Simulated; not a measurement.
Calculated with an electronic-structure code (gas phase, PBE0-D4/def2-TZVP geometries, no zero-point term in ΔE). CCSD(T)/CBS is the MP2 limit (def2-TZVPP, def2-QZVPP) plus CCSD(T) − MP2 in def2-TZVPP, frozen cores. This one scheme is used for every species. DFT in def2-TZVPP. Each species was taken in one conformer, which may not be the lowest.

`C=C(F)[SiH2][AlH2]` + `N[SiH2][SiH3]` → `[AlH2][NH][SiH2][SiH3]` + `C=C(F)[SiH3]`  (cleavage of the Al–Si bond)

```tsv
species	PBE energy (Eh)
`C=C(F)[SiH2][AlH2]`	-711.12864
`N[SiH2][SiH3]`	-637.62149
`[AlH2][NH][SiH2][SiH3]`	-880.53947
`C=C(F)[SiH3]`	-468.24487
```

Problem. Work out ΔE.

Solution. ΔE = (-880.53947) + (-468.24487) − (-711.12864) − (-637.62149) = -0.03421 Eh = -89.8 kJ/mol. CCSD(T)/CBS gives -107.9 kJ/mol.

Largest T1 diagnostic among the species: 0.013.

Wall time of a run on species here: PBE0-D4/def2-TZVP vibrational analysis, 94 s. It ran on 2 threads of Arm Neoverse V2. Shared host; development build.
